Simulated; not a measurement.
Reaction (formal exchange of groups at a B–Ge bond): `CC[BH][GeH3]` + CH₃NH₂ → `CCBCN` + GeH₄

Program: an electronic-structure code. Geometries: PBE0-D4/def2-TZVP. ΔE: electronic, gas phase. CCSD(T)/CBS adds triple-zeta CCSD(T) − MP2 to the extrapolated MP2 energy (def2 sets, frozen cores). Functionals use def2-TZVPP. For Ge outer-core shells are correlated without core-valence functions, which leaves a few kJ/mol of doubt a bond. Scalar relativity is left out up to krypton. One conformer a species, not always the lowest.

| level | ΔE (kcal/mol) |
| --- | --- |
| B2PLYP | -3.0 |
| HF/def2-TZVPP | -3.7 |
| SCS-MP2/def2-TZVPP | -2.6 |
| HF/def2-QZVPP | -4.0 |
| MP2/def2-QZVPP | -2.6 |
| SCS-MP2/def2-QZVPP | -2.6 |
| HF/CBS(def2) | -4.1 |
| MP2/CBS(def2) | -2.3 |

Question: What does CCSD(T)/CBS give? (Best estimate.)

Answer: the program gave: -1.9 kcal/mol. The listed levels differ from it by -1.1, -1.8, -0.7, -2.1, -0.7, -0.7, -2.2, -0.4 kcal/mol.

Largest T1 diagnostic among the species: 0.012.

In def2-TZVPP, CCSD(T) changes the Hartree–Fock value by +1.4 kcal/mol (the triples alone add +0.1 kcal/mol) and MP2 changes it by +1.0 kcal/mol.

CCSD(T)/CBS has its own doubt, a few kJ/mol and more with outer-core shells, so smaller differences from it don't rank the levels.

Wall-clock times of runs on species here (5 to 15 atoms): PBE0-D4/def2-TZVPP single point (4 runs), 0.7 to 3.7 s each; CCSD(T)/def2-TZVPP single point (4 runs), 2.8 s to 16 min each. They ran on 2 to 4 threads of Arm Neoverse V1 (where recorded). Some hosts were shared with other jobs. The program was a development build.
